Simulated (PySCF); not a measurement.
The numbers below are computed, except where a source is named.
SiGeH5O3

The system: SiGeH5O3, a small molecule (built as: Ge site whose three back bonds go to OSiH3, OH, OH); neutral, doublet. The structure, one conformer, was relaxed in the gas phase by PBE0-D3(BJ)/def2-SVP. No frequency run checks that it is a minimum.

SMILES: [OH][Ge]([OH])[O][SiH3]

| atom | x (Å) | y (Å) | z (Å) |
| --- | --- | --- | --- |
| Ge1 | 1.147 | 0.562 | -0.639 |
| O2 | -0.398 | -0.271 | -0.881 |
| Si3 | -1.806 | -0.268 | 0.019 |
| O4 | 0.995 | 1.291 | 0.974 |
| O5 | 2.468 | -0.628 | -0.490 |
| H6 | -1.627 | -1.028 | 1.293 |
| H7 | -2.855 | -0.934 | -0.805 |
| H8 | -2.244 | 1.124 | 0.337 |
| H9 | 1.836 | 1.347 | 1.443 |
| H10 | 2.525 | -1.221 | -1.250 |

EPR values by unrestricted B3LYP, IGLO-III on O Si, def2-TZVP-core on Ge, pcH-1 on H (-core: s and p functions uncontracted, three tight s functions added).

(1) Predict g and the largest hyperfine couplings. Where does the spin sit?

(2) How do the isotropic couplings move with BHandHLYP?

## Answers

(1) g = 1.9964, 1.9985, 2.0025. The spin sits on Ge1 (69 %, bonded to 3 O) by Mulliken populations.
```tsv
atom	isotope	isotropic (MHz)	dipolar, principal values (MHz)
Ge1	73Ge	-481.6	-41.0, 20.1, 20.9
O2	17O	-85.7	-31.1, 15.4, 15.7
O5	17O	-38.0	-53.1, 26.2, 26.9
O4	17O	-43.9	-42.4, 20.9, 21.5
H10	1H	-12.0	-14.1, -4.1, 18.2
H9	1H	-5.7	-11.0, -2.9, 14.0
```

(2) Ge1 -481.6 to -507.9 MHz, O2 -85.7 to -87.4 MHz, O5 -38.0 to -43.8 MHz, O4 -43.9 to -49.1 MHz.

Hyperfine couplings lack scalar relativity, which matters from Cu on.

Timing: of two timed runs behind this (inputs of 10 atoms), the shorter took 1.9 min of wall time and the longer 2.9 min, on one thread of Intel Xeon Platinum 8488C. The hosts were shared with other jobs.
